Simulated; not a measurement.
closo-1,2-C2B4 (C₂H₆B₄), relaxed as a singlet with RKS PBE0-D4/def2-SVP, starting from the GFN2-xTB geometry. Force threshold 0.02 eV/Å.

Another isomer (singlet) lies 0.37 eV lower at PBE0-D4/def2-TZVP; other spin states weren't run for this one.

Start:

```csv
atom,x (Å),y (Å),z (Å)
B1,0.381,-0.342,1.102
B2,-1.121,-0.443,0.287
B3,-0.370,1.073,0.496
B4,-0.457,0.371,-1.063
C5,0.935,0.423,-0.223
C6,0.267,-0.930,-0.409
H7,1.933,0.695,-0.520
H8,0.982,-0.763,2.007
H9,0.700,-1.804,-0.865
H10,-2.100,-1.053,0.466
H11,-0.509,2.157,0.908
H12,-0.640,0.617,-2.187
```

| step | energy (eV) | largest force component (eV/Å) | SCF passes |
| --- | --- | --- | --- |
| 1 | -4867.6844 | 0.740 | 16 |
| 2 | -4867.7545 | 0.292 | 20 |
| 3 | -4867.7587 | 0.380 | 20 |
| 4 | -4867.7646 | 0.061 | 20 |
| 5 | -4867.7647 | 0.002 | 13 |

Force components are those of the run's own axes.

End:

```
atom   x (Å)   y (Å)   z (Å)
  B1   0.414  -0.355   1.088
  B2  -1.116  -0.450   0.284
  B3  -0.362   1.075   0.494
  B4  -0.426   0.360  -1.082
  C5   0.944   0.424  -0.226
  C6   0.271  -0.937  -0.413
  H7   1.950   0.718  -0.518
  H8   0.990  -0.772   2.047
  H9   0.689  -1.832  -0.870
 H10  -2.139  -1.035   0.487
 H11  -0.553   2.172   0.929
 H12  -0.661   0.633  -2.219
```

By distances, no bond broke or formed. The bond that changes most is B2–H10, from 1.17 to 1.20 Å (atoms count from 1).

No frequencies were taken in this run, so the end may be a saddle point.

Hardware: 4 threads of Arm Neoverse V2 on a shared host. Wall time 5.5 s.
